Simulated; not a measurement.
Reactions of `BC(=O)OC`.

Isolated molecules relaxed with PBE0-D4/def2-TZVP; ΔE leaves out vibrations. CCSD(T)/CBS is the MP2 limit (def2-TZVPP, def2-QZVPP) plus CCSD(T) − MP2 in def2-TZVPP, frozen cores. This one scheme is used for every species. DFT in def2-TZVPP. Each species was taken in one conformer, which may not be the lowest. Close contacts that the SMILES don't draw, and that count in the energies: S···B 2.08 Å in `B[SiH2]SC#N`.

```csv
reaction,CCSD(T)/CBS(def2) (kJ/mol)
`BC(=O)OC` → `BOC1CO1`,?
`BC(=O)OC` + `[AlH2][SH]` → `B[S][AlH2]` + `COC=O`,-80
`BC(=O)OC` + `NC[SiH2]Cl` → `CNC[SiH2]Cl` + `BC(=O)O`,-8
`BC(=O)OC` + `OB[SiH3]` → `BB[SiH3]` + `COC(=O)O`,?
`BC(=O)OC` + H₂O → `BC(=O)O` + CH₃OH,19
`BC(=O)OC` → `OC1(O)BC1`,118
`BC(=O)OC` + `C[SiH2]SC#N` → `B[SiH2]SC#N` + `COC(C)=O`,?
`BC(=O)OC` + `N=C(O)[SiH3]` → `B/N=C(/O)[SiH3]` + `COC=O`,-106
`BC(=O)OC` + `OCO` → `BOCO` + `COC=O`,-137
`BC(=O)OC` + H₂O → `COC(=O)O` + BH₃,14
```

(1) Fill in the missing values. (Best estimate.)

Largest T1 diagnostic: 0.019, for `BC(=O)O`.

Answers

(1) Computed: `BC(=O)OC` → `BOC1CO1`: -13.6 kJ/mol; `BC(=O)OC` + `OB[SiH3]` → `BB[SiH3]` + `COC(=O)O`: +133.4 kJ/mol; `BC(=O)OC` + `C[SiH2]SC#N` → `B[SiH2]SC#N` + `COC(C)=O`: +39.7 kJ/mol.

Wall-clock times of runs on species here (3 to 13 atoms): PBE0-D4/def2-TZVPP single point (22 runs), 0.2 to 5 s each; PBE0-D4/def2-TZVP vibrational analysis (19 runs), 0.8 s to 3.3 min each. They ran on 2 to 4 threads of various AMD EPYC, Arm Neoverse and Intel Xeon processors (where recorded). Some hosts were shared, and the program was a development build.
